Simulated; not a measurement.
Stretching the B1–H2 bond in BClH2 (SMILES BCl) (multiplicity 1 held, fragments rigid). Energies count from the point at 1.185 Å.
Geometry at that point (charge 0, multiplicity 1):
```xyz
4

B     -0.017    -0.399    -1.118
H     -1.066    -0.490    -1.663
H      1.016    -0.683    -1.625
Cl     0.008     0.186     0.522
```

R- and RO- levels are restricted; in cc, def2 and unpolarised 6-31G sets they are followed outwards from rest. U- levels take the lowest unrestricted solution at each point, which mixes spins at long bonds. Active spaces are followed from a long bond inwards. Levels need not reach the same state.

Frozen-core correlation.

The values were computed with an electronic-structure code (Gaussian basis) for Hartree–Fock, density functionals and correlated methods. Each number belongs to the level named beside it.

Energies in kJ/mol.

```
R (Å)  R-CCSD/cc-pV(D+d)Z  U-CCSD/cc-pV(D+d)Z  R-CCSDT(Q)/cc-pV(D+d)Z  FIC-MRCISD on CASSCF(2,2)/cc-pV(D+d)Z  FIC-MRCISD+Q on CASSCF(2,2)/cc-pV(D+d)Z
-----  ------------------  ------------------  ----------------------  -------------------------------------  ---------------------------------------
0.948                 121                 121                     122                                    122                                      121
1.067                  27                  27                      28                                     28                                       28
1.185                   0                   0                       0                                      0                                        0
1.304                  10                  10                       9                                      9                                       10
1.422                  40                  40                      39                                     39                                       40
1.600                 103                 103                     101                                    101                                      101
1.778                 171                 171                     167                                    167                                      168
2.074                 274                 276                     266                                    265                                      267
2.371                 353                 356                     340                                    338                                      341
2.726                 415                 412                     394                                    392                                      395
3.200                 458                 435                     426                                    424                                      427
3.793                 477                 440                     437                                    435                                      438
```

Doubts at one or more of the structures used: a restricted determinant that unrestricted orbitals would lower (R-CCSD/cc-pV(D+d)Z, R-CCSDT(Q)/cc-pV(D+d)Z); other coupled-cluster roots lie near (R-CCSD/cc-pV(D+d)Z, R-CCSDT(Q)/cc-pV(D+d)Z); T1 above 0.05 (R-CCSD/cc-pV(D+d)Z, U-CCSD/cc-pV(D+d)Z, R-CCSDT(Q)/cc-pV(D+d)Z); a spin-contaminated determinant (U-CCSD/cc-pV(D+d)Z).

The program is a quantum-chemistry and plane-wave code.
